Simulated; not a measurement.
```yaml
crystal:
  periodic: [false, false, false]
  atoms:
    - {symbol: O, position_ang: [-3.368385, -1.375272, 1.983288]}
    - {symbol: H, position_ang: [-3.597970, -2.030988, 1.310896]}
    - {symbol: C, position_ang: [-0.221715, 3.429458, -1.488072]}
    - {symbol: C, position_ang: [1.018512, 2.811174, -1.720637]}
    - {symbol: C, position_ang: [1.307020, 1.541540, -1.246457]}
    - {symbol: C, position_ang: [0.336044, 0.806673, -0.492841]}
    - {symbol: C, position_ang: [-0.915554, 1.457437, -0.270708]}
    - {symbol: C, position_ang: [-1.195375, 2.718581, -0.744908]}
    - {symbol: I, position_ang: [-2.291063, 0.203602, 0.846078]}
    - {symbol: C, position_ang: [-0.589370, -1.066819, 0.792146]}
    - {symbol: C, position_ang: [-0.588188, -2.283162, 1.421561]}
    - {symbol: C, position_ang: [0.576769, -3.077795, 1.335023]}
    - {symbol: C, position_ang: [1.675293, -2.574591, 0.608928]}
    - {symbol: C, position_ang: [1.650119, -1.336401, -0.006345]}
    - {symbol: C, position_ang: [0.491579, -0.491164, 0.060808]}
    - {symbol: H, position_ang: [-0.431242, 4.432066, -1.869134]}
    - {symbol: H, position_ang: [1.783768, 3.346874, -2.293773]}
    - {symbol: H, position_ang: [2.285812, 1.097258, -1.447969]}
    - {symbol: H, position_ang: [-2.171432, 3.180100, -0.550373]}
    - {symbol: H, position_ang: [-1.488211, -2.569484, 1.974155]}
    - {symbol: H, position_ang: [0.619773, -4.054279, 1.822521]}
    - {symbol: H, position_ang: [2.585111, -3.180121, 0.529772]}
    - {symbol: H, position_ang: [2.528714, -0.984678, -0.553978]}
basis:
  gaussian: {orbitals: def2-TZVP, initial_orbitals: start.molden}
total_charge: -1
magnetization: {spin_polarized: true, initial_magnetization: 1}
hamiltonian: {xc: pbe0, dispersion: d4}
scf: {omitted_lower_state_checks: [starts]}
output: {orbitals: {seedname: orbitals}}
```

The file start.molden holds the orbitals of an earlier run on this structure, at another level or in another basis.

```sh
$ dft run in.yaml --threads 4 --pin off --events-out ev --progress --plain --max-ram 6963MiB
```

**Question.** Does this run fit into the memory that it is given?

**Answer.** No. It has 507 basis functions, and the program plans for 8 GiB where 7 GiB are given.

The PBE0-D4/def2-TZVP single point behind this (23 atoms in its input) lasted 13 s of wall time on 4 threads of Arm Neoverse V2. The host was shared, and the program was a development build.
